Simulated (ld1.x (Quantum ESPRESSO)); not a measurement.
# neptunium (Np): one change to an ultrasoft potential, before and after

* Element: neptunium
* Generator: ld1.x (Quantum ESPRESSO) 7.5
* Type: ultrasoft
* Functional: PBE
* Relativity: scalar-relativistic
* Frozen core: [Xe] 4f14 5d10
* Valence charge: 15
* Reference configuration: 5f4 6s2 6p6 6d1 7s2 7p0
* Partial waves: 6s (bound): rcut 1.80, rcutus 2.50 bohr; 7s (bound): rcut 1.80, rcutus 2.50 bohr; 6p (bound): rcut 2.30, rcutus 2.85 bohr; 7p (bound, empty): rcut 2.30, rcutus 2.85 bohr; 6d (bound): rcut 2.45, rcutus 3.00 bohr; 6d channel at 3.45 Ry: rcut 2.45, rcutus 3.00 bohr; 5f (bound): rcut 1.05, rcutus 1.15 bohr; 5f channel at 0.8 Ry: rcut 1.05, rcutus 1.15 bohr
* Local potential: all-electron potential smoothed inside 2.80 bohr (lloc = -2)
* Core correction: Bessel-smoothed model core, default radius (core density twice the valence density)
* Augmentation charge: PSQ, radius 0.95 bohr

All-electron outer shells of the reference configuration (PBE, scalar-relativistic, ld1.x):

```json
{"shell": "5p", "level (eV)": "-217.36", "outermost node (bohr)": "0.40", "outermost maximum (bohr)": "0.69"}
{"shell": "5d", "level (eV)": "-104.66", "outermost node (bohr)": "0.42", "outermost maximum (bohr)": "0.78"}
{"shell": "6s", "level (eV)": "-49.96", "outermost node (bohr)": "0.76", "outermost maximum (bohr)": "1.32"}
{"shell": "6p", "level (eV)": "-23.99", "outermost node (bohr)": "0.87", "outermost maximum (bohr)": "1.58"}
{"shell": "7s", "level (eV)": "-4.30", "outermost node (bohr)": "1.71", "outermost maximum (bohr)": "3.42"}
{"shell": "5f", "level (eV)": "-4.27", "outermost node (bohr)": "0.43", "outermost maximum (bohr)": "1.02"}
{"shell": "6d", "level (eV)": "-2.26", "outermost node (bohr)": "1.05", "outermost maximum (bohr)": "2.35"}
{"shell": "7p", "level (eV)": "-1.14", "outermost node (bohr)": "2.17", "outermost maximum (bohr)": "4.92"}
```

Change: local potential all-electron potential smoothed inside 1.60 bohr (lloc = -1).

Cutoffs: the cutoffs (Ry, on a coarse ladder) from which the occupation-weighted sum of valence levels, in a spherical-Bessel basis at the reference potential, stays within 10 and 1 mRy of its value at 400 Ry; they do not see the model core or the augmentation charge, which bear on the density cutoff. Errors are all-electron minus pseudo energies relative to the spin-unpolarised reference configuration.

Question: What does the change do?

Answer: A bound ghost appears in s, which as a rule spoils a file; the number of tests with a reliable result goes from 7 to 6 (the test run of the changed file stopped, so its transferability is not established); of the 6 tests that both files solve, the error grows in 0 and shrinks in 3 by more than 15 % and 0.3 meV (median size 8.4 → 2.0 meV); the range in which the p phases agree narrows (upper end 3.8 → 0.3). A state that the projectors do not describe sees the local part alone, so a deeper or shallower local part can create or remove a ghost.

| quantity | base | changed |
| --- | --- | --- |
| cutoffs, loose and tight | 100 Ry, 180 Ry | not determined |
| bound ghosts | none | s (p not tested, overlap not positive) |
| tests with a reliable result | 7 of 7 | 6 of 7 (the test run stopped) |
| error for 5f4 6s2 6p6 6d1 7s1 7p0, meV [ΔE 6.82 eV] | -4.6 | -4.7 |
| error for 5f4 6s2 6p6 6d1 7s0 7p0, meV [ΔE 19.07 eV] | -15 | -13 |
| error for 5f4 6s2 6p6 6d0 7s0 7p0, meV [ΔE 37.42 eV] | -31 | -0.2 |
| error for 5f4 6s2 6p6 6d1 7s0 7p1, meV [ΔE 10.94 eV] | -9.5 | +2.2 |
| error for 5f4 6s2 6p6 6d1 7s0 7p2, meV [ΔE 6.76 eV] | -7.3 | -1.4 |
| error for 5f4 6s2 6p6 6d1 7s1.5 7p0, meV [ΔE 2.77 eV] | -1.8 | -1.9 |
| s: phases at 3.23 bohr within 0.05 rad from the reference energy up to (Ry; the scan ends near 5) | 4.6 | 3.9 |
| p: phases at 3.23 bohr within 0.05 rad from the reference energy up to (Ry; the scan ends near 5) | 3.8 | 0.3 |
| d: phases at 3.23 bohr within 0.05 rad from the reference energy up to (Ry; the scan ends near 5) | to the end of the scan | to the end of the scan |
| f: phases at 3.23 bohr within 0.05 rad from the reference energy up to (Ry; the scan ends near 5) | to the end of the scan | to the end of the scan |
| lowest overlap eigenvalue by channel | s 0.07, p 0.08, d 0.86, f 1.00 | s 0.06, p -0.19, d 0.84, f 0.97 |

Changed file: the overlap operator is not positive definite in a basis up to 400 Ry (lowest eigenvalue p -0.19), so the file is unfit for use: the generalised eigenproblem breaks down once the basis is large enough, and its test numbers describe a broken file. A true bound ghost makes a file unfit for plane-wave use even where its test errors are small: the radial tests pick states by their node count and pass the ghost by.

The phases are scanned on a grid, which can step over a narrow ghost, so a range of agreement may be shorter than given.

Of two timed runs behind this, the shorter took 2.6 s of wall time and the longer 3.7 s, on one thread (processor not recorded).
